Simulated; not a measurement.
Family: Si29H36 with surface Si-H replaced by Si-Cl. All species are isolated molecules in the gas phase. Each species was relaxed from one start; no search for lower structures was made at this level.

The numbers are results of PBE-D3(BJ)/def2-SVP, not measurements.

```
species                                                                                   dipole moment (D)  vertical electron affinity (Delta-SCF) (eV)   HOMO (eV)  HOMO–LUMO gap (eV)
----------------------------------------------------------------------------------------  -----------------  -------------------------------------------  ----------  ------------------
0 of 12 monohydride sites (Si29H36 nanodot)                                                            0.00                                            –       -6.21                3.78
1 of 12 monohydride sites (Si29H35(Cl)1 nanodot, groups spread as far apart as possible)               1.34                                            –       -6.20                3.66
2 of 12 monohydride sites (Si29H34(Cl)2 nanodot, groups spread as far apart as possible)               1.16                                         1.36       -6.20                3.55
4 of 12 monohydride sites (Si29H32(Cl)4 nanodot, groups spread as far apart as possible)         (withheld)                                         1.47       -6.30                3.56
6 of 12 monohydride sites (Si29H30(Cl)6 nanodot, groups spread as far apart as possible)         (withheld)                                         1.68  (withheld)                3.34
9 of 12 monohydride sites (Si29H27(Cl)9 nanodot, groups spread as far apart as possible)               2.29                                   (withheld)  (withheld)                3.00
```

Task: What belongs in the gaps?

Result: 
- 4 of 12 monohydride sites (Si29H32(Cl)4 nanodot, groups spread as far apart as possible), dipole moment (D): 0.00
- 6 of 12 monohydride sites (Si29H30(Cl)6 nanodot, groups spread as far apart as possible), dipole moment (D): 1.56
- 6 of 12 monohydride sites (Si29H30(Cl)6 nanodot, groups spread as far apart as possible), HOMO (eV): -6.32
- 9 of 12 monohydride sites (Si29H27(Cl)9 nanodot, groups spread as far apart as possible), vertical electron affinity (Delta-SCF) (eV): 1.97
- 9 of 12 monohydride sites (Si29H27(Cl)9 nanodot, groups spread as far apart as possible), HOMO (eV): -6.27
